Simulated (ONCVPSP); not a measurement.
**Building the ONCV potential for Sr (LDA (Perdew-Zunger), scalar-relativistic).**

The input file (ONCVPSP 4.0.1):

```
# ATOM AND REFERENCE CONFIGURATION
# atsym  z   nc   nv     iexc    psfile
  Sr 38.00    8    2        3      upf
#
#   n    l    f
    1    0    2.00
    2    0    2.00
    2    1    6.00
    3    0    2.00
    3    1    6.00
    3    2   10.00
    4    0    2.00
    4    1    6.00
    5    0    1.75
    5    1    0.25
#
# PSEUDOPOTENTIAL AND OPTIMIZATION
# lmax
    3
#
#   l,   rc,      ep,       ncon, nbas, qcut
    0    3.70    0.00    4    7    2.20
    1    3.70    0.00    4    7    2.60
    2    2.95    0.19    3    6    3.10
    3    3.90    0.43    5    9    2.50
#
# LOCAL POTENTIAL
# lloc, lpopt,  rc(5),   dvloc0
    4    1    2.65    0.00
#
# VANDERBILT-KLEINMAN-BYLANDER PROJECTORs
# l, nproj, debl
    0    3    2.90
    1    2    3.50
    2    2    0.90
    3    2    3.20
#
# MODEL CORE CHARGE
# icmod, fcfact, rcfact
    1    0.55    0.00
#
# LOG DERIVATIVE ANALYSIS
# epsh1, epsh2, depsh
   -2.00    5.00    0.02
#
# OUTPUT GRID
# rlmax, drl
    6.00    0.01
#
# TEST CONFIGURATIONS
# ncnf
    4
# nvcnf
#   n    l    f
    2
    5    0    2.00
    5    1    0.00
#
    2
    5    0    1.00
    5    1    0.00
#
    2
    5    0    1.50
    5    1    0.00
#
    3
    5    0    1.00
    5    1    0.00
    4    2    1.00
#
```

Command:

```bash
oncvpsp.x < Sr.dat > Sr.out
```

Resulting log (shortened: citation, most of the input echo, consistency checks and plot data are left out):

```
ONCVPSP  (Optimized Norm-Conservinng Vanderbilt PSeudopotential)
scalar-relativistic version 4.0.1

#   n    l    f        energy (Ha)
    1    0    2.00    -5.8480205E+02
    2    0    2.00    -7.9213458E+01
    2    1    6.00    -7.0448120E+01
    3    0    2.00    -1.2239531E+01
    3    1    6.00    -9.4113978E+00
    3    2   10.00    -4.7253198E+00
    4    0    2.00    -1.5161115E+00
    4    1    6.00    -8.5230061E-01
    5    0    1.75    -1.4075321E-01
    5    1    0.25    -5.4227845E-02

Reference configufation results
  iterations    20
  all-electron total energy (Ha)   -3.17579298D+03

Begin loop to  construct optimized pseudo wave functions
and semi-local pseudopoentials for all angular momenta

   Wellstate for l =  0  n =  9
     eigenvalue =   2.7592
     asymptotic potential =   3.2592
     half-point radius =  6.5181

   Wellstate for l =  0  n = 11
     eigenvalue =   5.6592
     asymptotic potential =   6.1592
     half-point radius =  6.1819

Calculating optimized projector #   1

 for l=   0

    Fraction of norm inside rc  0.402095
    Optimizing pswf for qcut=   2.20 a_B^-1,  ecut=   2.42 Ha
    Residual kinetic energy error=  5.57D-05 Ha
 ERROR pspot:  first pseudo wave function has node,          program will stop
 ERROR pspot: try changing psp parameters for this l
```

The run stopped because the optimised pseudo-wave of the first projector has a node, so the radial equation cannot be inverted for a potential.

The run took about 0.49 s on one core of a shared server CPU.
